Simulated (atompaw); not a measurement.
## Scattering properties, PAW (atompaw) potential for gold (Au)

- Element: Au
- Generator: atompaw 4.2.0.5
- Type: PAW
- Functional: LDA (PW92)
- Relativity: scalar-relativistic
- Frozen core: [Kr] 4d10 4f14
- Valence charge: 19
- Reference configuration: 5s2 5p6 5d10 6s0 6p1
- Partial waves: 5s (bound): rc 1.10 bohr; 6s (bound, empty): rc 1.65 bohr; 5p (bound): rc 1.45 bohr; 6p (bound): rc 1.90 bohr; 5d (bound): rc 1.65 bohr; 5d channel at 0.2 Ry: rc 1.65 bohr
- Local potential: troulliermartins scheme with l = 3 at -0.5 Ry, radius 1.65 bohr
- Core correction: smooth core density matched at 1.80 bohr
- Augmentation charge: sinc compensation charge, radius 1.45 bohr; PAW radius 1.90 bohr; waves and projectors: custom polynom gramschmidtortho

The phase is arctan(r·u′/u) with u = r·R(r), unwrapped; energies in Ry, scanned from -10 to 5 Ry. A pole is an energy at which the radial function vanishes at the test radius. The pseudo phase is shifted by a multiple of π to meet the all-electron one at the reference energy, and phase errors are pseudo minus all-electron; the curves can meet again beyond the range given. Levels narrower than the energy grid can be missing from the lists of poles.

```json
{"channel": "s", "radius (bohr)": "1.91", "reference energy (Ry)": "-0.56", "poles, all-electron": "-8.00", "poles, pseudo": "-8.00", "unbroken range about the reference energy with phases within 0.05 rad": "below 4.6", "phase error 1 Ry above the reference energy (rad)": "-0.009"}
{"channel": "p", "radius (bohr)": "1.91", "reference energy (Ry)": "-0.15", "poles, all-electron": "-4.15", "poles, pseudo": "-4.15", "unbroken range about the reference energy with phases within 0.05 rad": "below 1.9", "phase error 1 Ry above the reference energy (rad)": "-0.003"}
{"channel": "d", "radius (bohr)": "1.91", "reference energy (Ry)": "-0.68", "poles, all-electron": "0.82", "poles, pseudo": "0.82", "unbroken range about the reference energy with phases within 0.05 rad": "below 4.2", "phase error 1 Ry above the reference energy (rad)": "+0.000"}
```

Phases in the d channel:

| E (Ry) | all-electron | pseudo |
| --- | --- | --- |
| -10.00 | 1.399 | 1.399 |
| -9.76 | 1.397 | 1.397 |
| -9.52 | 1.394 | 1.394 |
| -9.28 | 1.392 | 1.392 |
| -9.04 | 1.389 | 1.389 |
| -8.80 | 1.386 | 1.386 |
| -8.56 | 1.383 | 1.383 |
| -8.32 | 1.380 | 1.380 |
| -8.08 | 1.377 | 1.377 |
| -7.84 | 1.374 | 1.373 |
| -7.60 | 1.370 | 1.370 |
| -7.36 | 1.366 | 1.366 |
| -7.12 | 1.362 | 1.362 |
| -6.88 | 1.358 | 1.358 |
| -6.64 | 1.353 | 1.353 |
| -6.40 | 1.348 | 1.348 |
| -6.16 | 1.343 | 1.343 |
| -5.92 | 1.337 | 1.337 |
| -5.68 | 1.331 | 1.331 |
| -5.44 | 1.324 | 1.324 |
| -5.20 | 1.317 | 1.316 |
| -4.96 | 1.308 | 1.308 |
| -4.72 | 1.299 | 1.299 |
| -4.48 | 1.289 | 1.289 |
| -4.24 | 1.278 | 1.277 |
| -4.00 | 1.264 | 1.264 |
| -3.76 | 1.249 | 1.249 |
| -3.52 | 1.232 | 1.231 |
| -3.28 | 1.210 | 1.210 |
| -3.04 | 1.185 | 1.185 |
| -2.80 | 1.153 | 1.153 |
| -2.56 | 1.113 | 1.113 |
| -2.32 | 1.060 | 1.059 |
| -2.08 | 0.985 | 0.985 |
| -1.84 | 0.876 | 0.876 |
| -1.60 | 0.702 | 0.702 |
| -1.36 | 0.410 | 0.410 |
| -1.12 | -0.056 | -0.056 |
| -0.88 | -0.583 | -0.583 |
| -0.64 | -0.960 | -0.960 |
| -0.40 | -1.185 | -1.185 |
| -0.16 | -1.323 | -1.323 |
| 0.08 | -1.414 | -1.414 |
| 0.32 | -1.479 | -1.479 |
| 0.56 | -1.528 | -1.528 |
| 0.80 | -1.567 | -1.567 |
| 1.04 | -1.600 | -1.600 |
| 1.28 | -1.627 | -1.627 |
| 1.52 | -1.652 | -1.652 |
| 1.76 | -1.674 | -1.675 |
| 2.00 | -1.695 | -1.696 |
| 2.24 | -1.716 | -1.717 |
| 2.48 | -1.736 | -1.737 |
| 2.72 | -1.756 | -1.758 |
| 2.96 | -1.776 | -1.781 |
| 3.20 | -1.798 | -1.805 |
| 3.44 | -1.821 | -1.832 |
| 3.68 | -1.846 | -1.863 |
| 3.92 | -1.874 | -1.902 |
| 4.16 | -1.905 | -1.952 |
| 4.40 | -1.942 | -2.025 |
| 4.64 | -1.984 | -2.146 |
| 4.88 | -2.035 | -2.411 |

Cost: the atompaw run behind this took 12 s of wall time on one thread (processor not recorded).
